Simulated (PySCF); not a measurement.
**Al3GeH8N3**

Al3GeH8N3 is a molecule, neutral, singlet. The structure, one conformer, was relaxed in the gas phase by PBE0-D3(BJ)/def2-SVP. No frequency run checks that it is a minimum.

SMILES: [GeH3][Al]1[NH][AlH][NH][AlH][NH]1

Coordinates in Å:
```
N1      0.155   -1.499    0.202
Al2    -0.434   -2.055   -1.400
N3     -0.940   -0.744   -2.514
Al4    -0.916    1.006   -2.125
N5     -0.313    1.408   -0.481
Al6     0.255    0.213    0.730
Ge7     1.132    0.868    2.941
H8      0.455   -2.213    0.863
H9     -0.502   -3.589   -1.796
H10    -1.270   -1.014   -3.438
H11    -1.390    2.119   -3.149
H12    -0.284    2.392   -0.226
H13     2.578    1.411    2.862
H14     1.168   -0.312    3.939
H15     0.295    1.983    3.608
```

Shieldings: GIAO PBE0/pcSseg-1. Shifts are against computed references at the same level: H TMS (σ 31.27 ppm). Core levels by delta-SCF with SCAN, pcX-2 on the ionised atom and pcseg-1 elsewhere, spin-free X2C (2p3/2 is the spin-free 2p value less a third of a first-order spin-orbit splitting); from the vacuum level, for chosen atoms.

Problem. Give the shieldings and core levels atom by atom.

Solution. 
```tsv
atoms	bonded to	σ (ppm)	δ (ppm)	core level (eV)
N1	2 Al + 1 H	191.3	-	1s 403.13
Al2	2 N + 1 H	387.6	-	2p3/2 79.61
N3	2 Al + 1 H	202.1	-	1s 403.20
Al4	2 N + 1 H	387.5	-	-
N5	2 Al + 1 H	192.2	-	1s 403.13
Al6	1 Ge + 2 N	365.8	-	2p3/2 79.48
Ge7	1 Al + 3 H	1764.4	-	-
H8	1 N	29.38	1.89	-
H9	1 Al	26.72	4.55	-
H10	1 N	29.56	1.71	-
H11	1 Al	26.72	4.55	-
H12	1 N	29.43	1.84	-
H13 H14 H15	1 Ge	28.21	3.05	-
```

Values are those of this one static structure, with the three H of a rotating XH3 group averaged; atoms that internal rotation interchanges would show their mean in an NMR spectrum.

Problem. By CAM-B3LYP/def2-SVPD (TDDFT singlets, Tamm-Dancoff triplets, ionisation by delta-SCF), where does absorption start, and what does vertical ionisation take?

Solution. The lowest singlet lies at 5.85 eV (f 0.020), the strongest of the first 6 at 6.22 eV (f 0.244), the lowest triplet at 5.05 eV; vertical ionisation takes 9.37 eV.

Shieldings and excitations lack spin-orbit coupling, which matters at and next to atoms heavier than Zn.

Time and hardware: 3 timed runs behind this (inputs of 15 atoms) took 26 s to 4.6 min of wall time each, on one thread of Intel Xeon 6975P-C. Of these: PBE0/pcSseg-1 NMR shielding, 26 s; TDDFT CAM-B3LYP/def2-SVPD, 4.6 min. Each time covers all that its run computed. The hosts were shared with other jobs.
